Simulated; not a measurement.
Values are calculated unless marked as measured or tabulated.
Species: the dubnium ion Db3+. Configuration: [Rn] 5f14 6d1 7s1 (not the ground configuration).

Level of theory: scalar-relativistic Kohn-Sham, PBEsol, spin-unpolarised, spherical densities, finite nucleus; Fermi nuclear charge, rms radius 5.96 fm (estimated from 0.836 A^(1/3) + 0.57 fm) (a radial shooting solver on a logarithmic mesh with Libxc functionals).

Energy parts (eV):
| part | energy |
|---|---|
| total | -1073151.21 |
| kinetic | 1350498.40 |
| electron-nucleus | -2794961.61 |
| Hartree | 387465.45 |
| exchange-correlation | -16153.45 |

Orbitals (lengths in bohr, moments of r in powers of bohr; r(max) is where P^2 peaks; r(90%) holds 90 % of the orbital's charge):
| orbital | occ. | eigenvalue (eV) | <r> | <r^2> | r(90%) | r(max) |
|---|---|---|---|---|---|---|
| 1s | 2 | -161608.1 | 0.01106 | 0.0001757 | 0.0208 | 0.006216 |
| 2s | 2 | -31919.02 | 0.04636 | 0.002576 | 0.0730 | 0.03881 |
| 2p | 6 | -25029.13 | 0.04521 | 0.002515 | 0.0743 | 0.03477 |
| 3s | 2 | -8411.109 | 0.1203 | 0.01661 | 0.177 | 0.1112 |
| 3p | 6 | -6552.563 | 0.1279 | 0.01901 | 0.192 | 0.1176 |
| 3d | 10 | -5262.648 | 0.1173 | 0.01607 | 0.181 | 0.09689 |
| 4s | 2 | -2327.155 | 0.2573 | 0.07472 | 0.368 | 0.2464 |
| 4p | 6 | -1723.744 | 0.2836 | 0.09129 | 0.409 | 0.2704 |
| 4d | 10 | -1232.240 | 0.2928 | 0.09846 | 0.431 | 0.2728 |
| 4f | 14 | -751.4634 | 0.2806 | 0.09107 | 0.428 | 0.2315 |
| 5s | 2 | -580.0826 | 0.5154 | 0.2969 | 0.725 | 0.4961 |
| 5p | 6 | -383.2456 | 0.5894 | 0.3899 | 0.836 | 0.5604 |
| 5d | 10 | -210.5041 | 0.6747 | 0.5165 | 0.977 | 0.6209 |
| 5f | 14 | -52.7843 | 0.8938 | 0.9500 | 1.39 | 0.7219 |
| 6s | 2 | -113.1704 | 1.107 | 1.367 | 1.57 | 1.021 |
| 6p | 6 | -65.7517 | 1.391 | 2.168 | 2.00 | 1.244 |
| 6d | 1 | -28.7635 | 2.024 | 4.665 | 3.00 | 1.702 |
| 7s | 1 | -29.4373 | 2.603 | 7.520 | 3.68 | 2.378 |

The highest occupied level is 6d at -28.764 eV. The electron density at the nucleus is 2.133e+07 e/bohr^3 (large components only).

Cost: the calculation behind this took 0.18 s of wall time on one thread (processor not recorded).
